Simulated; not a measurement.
Ionisation ladder of polonium, from Po XLV to Po LXVI. Each ion is in the ground configuration listed by NIST, and IE = E(next ion) - E(this ion). Calculated with a radial shooting solver on a logarithmic mesh with Libxc functionals: Dirac Kohn-Sham, PBE, spin-unpolarised, spherical densities, finite nucleus; open shells fill j = l - 1/2 first; Fermi nuclear charge, rms radius 5.5628 fm.

| species | configuration | E (hartree) | IE, Delta-SCF (eV) | -e(HOMO) (eV) | HOMO | <r> HOMO (bohr) | IE, NIST (eV) | kind | error (eV) |
|---|---|---|---|---|---|---|---|---|---|
| Po XLV | [Kr] 4d4 | -20962.2655 | 2283.4 | 2250.4 | 4d3/2 | 0.347 | 2281 | theory | +2.4 |
| Po XLVI | [Kr] 4d3 | -20878.3507 | 2349.8 | 2316.6 | 4d3/2 | 0.345 | 2345 | theory | +4.8 |
| Po XLVII | [Kr] 4d2 | -20791.9953 | 2416.8 | 2383.2 | 4d3/2 | 0.343 | 2414 | theory | +2.8 |
| Po XLVIII | [Kr] 4d1 | -20703.1797 | 2484.3 | 2450.4 | 4d3/2 | 0.341 | 2480 | theory | +4.3 |
| Po XLIX | [Kr] | -20611.8845 | 2744.6 | 2711.9 | 4p3/2 | 0.352 | 2740 | theory | +4.6 |
| Po L | [Ar] 3d10 4s2 4p5 | -20511.0220 | 2810.1 | 2777.3 | 4p3/2 | 0.350 | 2803 | theory | +7.1 |
| Po LI | [Ar] 3d10 4s2 4p4 | -20407.7523 | 2875.8 | 2842.9 | 4p3/2 | 0.349 | 2873 | theory | +2.8 |
| Po LII | [Ar] 3d10 4s2 4p3 | -20302.0677 | 2941.7 | 2908.7 | 4p3/2 | 0.347 | 2938 | theory | +3.7 |
| Po LIII | [Ar] 3d10 4s2 4p2 | -20193.9625 | 3206.1 | 3170.7 | 4p1/2 | 0.323 | 3194 | theory | +12.1 |
| Po LIV | [Ar] 3d10 4s2 4p1 | -20076.1395 | 3277.0 | 3241.5 | 4p1/2 | 0.322 | 3268 | theory | +9.0 |
| Po LV | [Ar] 3d10 4s2 | -19955.7122 | 3468.1 | 3433.1 | 4s1/2 | 0.326 | 3450 | theory | +18.1 |
| Po LVI | [Ar] 3d10 4s1 | -19828.2634 | 3538.4 | 3503.1 | 4s1/2 | 0.325 | 3524 | semi-emp. | +14.2 |
| Po LVII | [Ar] 3d10 | -19698.2282 | 5787.5 | 5712.0 | 3d5/2 | 0.152 | 5785 | theory | +2.5 |
| Po LVIII | [Ar] 3d9 | -19485.5403 | 5939.6 | 5863.3 | 3d5/2 | 0.151 | 5930 | theory | +9.6 |
| Po LIX | [Ar] 3d8 | -19267.2643 | 6093.1 | 6016.1 | 3d5/2 | 0.150 | 6084 | theory | +9.1 |
| Po LX | [Ar] 3d7 | -19043.3474 | 6248.0 | 6170.3 | 3d5/2 | 0.149 | 6248 | theory | 0.0 |
| Po LXI | [Ar] 3d6 | -18813.7376 | 6404.3 | 6325.9 | 3d5/2 | 0.148 | 6405 | theory | -0.7 |
| Po LXII | [Ar] 3d5 | -18578.3837 | 6562.0 | 6482.9 | 3d5/2 | 0.147 | 6557 | theory | +5.0 |
| Po LXIII | [Ar] 3d4 | -18337.2354 | 6861.6 | 6779.6 | 3d3/2 | 0.142 | 6856 | theory | +5.6 |
| Po LXIV | [Ar] 3d3 | -18085.0765 | 7026.5 | 6943.8 | 3d3/2 | 0.141 | 7015 | theory | +11.5 |
| Po LXV | [Ar] 3d2 | -17826.8567 | 7192.8 | 7109.4 | 3d3/2 | 0.140 | 7191 | theory | +1.8 |
| Po LXVI | [Ar] 3d1 | -17562.5264 | 7360.4 | 7276.4 | 3d3/2 | 0.139 | 7350 | theory | +10.4 |

Reference values: NIST Atomic Spectra Database (exp. = measured, semi-emp. = semi-empirical, theory = theoretical value adopted there). Errors are taken from the NIST values before rounding. The ionisation energy per charge of the ion left behind rises most, in proportion, at Po LVII ([Ar] 3d10), from 63.186 to 101.54 eV. Spin polarisation and multiplet splitting are left out, so open shells lie too high by an amount that depends on their filling.

Beside tabulated values, note that spin-unpolarised runs miss the spin-polarisation part of the exchange energy of open shells.

Cost: 23 timed runs behind this took 0.06 to 0.11 s of wall time each (median 0.08 s), on one thread (processor not recorded).
